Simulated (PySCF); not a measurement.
## Th²⁺ (thorium, charge +2): UHF calculation

Configuration: [Rn] 6d1 7s1, high-spin 3D determinant (an excited configuration). Calculation: PySCF 2.14, in cc-pVDZ-X2C (9s8p6d4f1g, 100 functions); scalar relativity by spin-free X2C-1e.

* Total energy: -26444.237092 hartree
* One-electron energy: -35870.9426 hartree
* Hartree (Coulomb) energy: 9885.3961 hartree
* Exchange energy: -458.6905 hartree
* ⟨S²⟩: 2.0073
* ⟨L²⟩: 6.104
* Sum of ⟨r⟩: 50.92 bohr
* Sum of ⟨r²⟩: 73.28 bohr²
* Traceless quadrupole moment −½Σ⟨3z² − r²⟩ along its main axis: 1.33 e·bohr²
* Langevin diamagnetic susceptibility: -58.0 ×10⁻⁶ cm³/mol

```json
{"shell": "1s α", "electrons": "1", "mean orbital energy (hartree)": "-4052.48128", "spread (hartree)": "0", "rms radius, mean of both spins (bohr)": "0.0158"}
{"shell": "1s β", "electrons": "1", "mean orbital energy (hartree)": "-4052.48015", "spread (hartree)": "0", "rms radius, mean of both spins (bohr)": "0.0158"}
{"shell": "2s α", "electrons": "1", "mean orbital energy (hartree)": "-758.23600", "spread (hartree)": "0", "rms radius, mean of both spins (bohr)": "0.0639"}
{"shell": "2s β", "electrons": "1", "mean orbital energy (hartree)": "-758.23369", "spread (hartree)": "0", "rms radius, mean of both spins (bohr)": "0.0639"}
{"shell": "2p α", "electrons": "3", "mean orbital energy (hartree)": "-639.75581", "spread (hartree)": "0.00006", "rms radius, mean of both spins (bohr)": "0.0600"}
{"shell": "2p β", "electrons": "3", "mean orbital energy (hartree)": "-639.75438", "spread (hartree)": "0.00145", "rms radius, mean of both spins (bohr)": "0.0600"}
{"shell": "3s α", "electrons": "1", "mean orbital energy (hartree)": "-193.51954", "spread (hartree)": "0", "rms radius, mean of both spins (bohr)": "0.163"}
{"shell": "3s β", "electrons": "1", "mean orbital energy (hartree)": "-193.51782", "spread (hartree)": "0", "rms radius, mean of both spins (bohr)": "0.163"}
{"shell": "3p α", "electrons": "3", "mean orbital energy (hartree)": "-159.83236", "spread (hartree)": "0.00232", "rms radius, mean of both spins (bohr)": "0.168"}
{"shell": "3p β", "electrons": "3", "mean orbital energy (hartree)": "-159.83157", "spread (hartree)": "0.00312", "rms radius, mean of both spins (bohr)": "0.168"}
{"shell": "3d α", "electrons": "5", "mean orbital energy (hartree)": "-127.29104", "spread (hartree)": "0.00342", "rms radius, mean of both spins (bohr)": "0.154"}
{"shell": "3d β", "electrons": "5", "mean orbital energy (hartree)": "-127.28962", "spread (hartree)": "0.00331", "rms radius, mean of both spins (bohr)": "0.154"}
{"shell": "4s α", "electrons": "1", "mean orbital energy (hartree)": "-50.72106", "spread (hartree)": "0", "rms radius, mean of both spins (bohr)": "0.352"}
{"shell": "4s β", "electrons": "1", "mean orbital energy (hartree)": "-50.71784", "spread (hartree)": "0", "rms radius, mean of both spins (bohr)": "0.352"}
{"shell": "4p α", "electrons": "3", "mean orbital energy (hartree)": "-39.47141", "spread (hartree)": "0.00414", "rms radius, mean of both spins (bohr)": "0.377"}
{"shell": "4p β", "electrons": "3", "mean orbital energy (hartree)": "-39.46963", "spread (hartree)": "0.00585", "rms radius, mean of both spins (bohr)": "0.377"}
{"shell": "4d α", "electrons": "5", "mean orbital energy (hartree)": "-27.02901", "spread (hartree)": "0.00481", "rms radius, mean of both spins (bohr)": "0.396"}
{"shell": "4d β", "electrons": "5", "mean orbital energy (hartree)": "-27.02649", "spread (hartree)": "0.00651", "rms radius, mean of both spins (bohr)": "0.396"}
{"shell": "4f α", "electrons": "7", "mean orbital energy (hartree)": "-13.90147", "spread (hartree)": "0.00436", "rms radius, mean of both spins (bohr)": "0.400"}
{"shell": "4f β", "electrons": "7", "mean orbital energy (hartree)": "-13.89995", "spread (hartree)": "0.00606", "rms radius, mean of both spins (bohr)": "0.400"}
{"shell": "5s α", "electrons": "1", "mean orbital energy (hartree)": "-12.11331", "spread (hartree)": "0", "rms radius, mean of both spins (bohr)": "0.742"}
{"shell": "5s β", "electrons": "1", "mean orbital energy (hartree)": "-12.10473", "spread (hartree)": "0", "rms radius, mean of both spins (bohr)": "0.742"}
{"shell": "5p α", "electrons": "3", "mean orbital energy (hartree)": "-8.55855", "spread (hartree)": "0.00358", "rms radius, mean of both spins (bohr)": "0.830"}
{"shell": "5p β", "electrons": "3", "mean orbital energy (hartree)": "-8.55211", "spread (hartree)": "0.01011", "rms radius, mean of both spins (bohr)": "0.830"}
{"shell": "5d α", "electrons": "5", "mean orbital energy (hartree)": "-4.37189", "spread (hartree)": "0.01521", "rms radius, mean of both spins (bohr)": "0.990"}
{"shell": "5d β", "electrons": "5", "mean orbital energy (hartree)": "-4.36495", "spread (hartree)": "0.01509", "rms radius, mean of both spins (bohr)": "0.990"}
{"shell": "6s α", "electrons": "1", "mean orbital energy (hartree)": "-2.60902", "spread (hartree)": "0", "rms radius, mean of both spins (bohr)": "1.64"}
{"shell": "6s β", "electrons": "1", "mean orbital energy (hartree)": "-2.58253", "spread (hartree)": "0", "rms radius, mean of both spins (bohr)": "1.64"}
{"shell": "6p α", "electrons": "3", "mean orbital energy (hartree)": "-1.63307", "spread (hartree)": "0.01934", "rms radius, mean of both spins (bohr)": "1.96"}
{"shell": "6p β", "electrons": "3", "mean orbital energy (hartree)": "-1.59194", "spread (hartree)": "0.02790", "rms radius, mean of both spins (bohr)": "1.96"}
{"shell": "6d α", "electrons": "1", "mean orbital energy (hartree)": "-0.73066", "spread (hartree)": "0", "rms radius, mean of both spins (bohr)": "2.90"}
{"shell": "7s α", "electrons": "1", "mean orbital energy (hartree)": "-0.65635", "spread (hartree)": "0", "rms radius, mean of both spins (bohr)": "4.00"}
```

Spin-orbit coupling, absent here, splits the open shell strongly.

Densities and radii are taken from the X2C orbitals without a picture-change correction, which distorts them close to the nucleus.

Spin-orbit constants ζ (cm⁻¹) from the X2C one-electron operator on these orbitals: bare nucleus, nucleus screened by l(l+1)(2l+1)/3 electrons, and screened by the Breit-Pauli mean field of the electrons.

```csv
shell,bare,screened nucleus,mean field
2p,16460000,16100000,n/a
3p,3813000,3728000,n/a
3d,576600,512500,n/a
4p,981100,959300,n/a
4d,135900,120800,n/a
4f,31380,21620,n/a
5p,215100,210400,n/a
5d,24000,21330,n/a
6p,35300,34520,n/a
6d,2358,2096,n/a
```

To first order the Landé constant is A = 1048 cm⁻¹, so the lowest level has J = 1 and lies 0.390 eV below the centre of the term. This holds in LS coupling only.
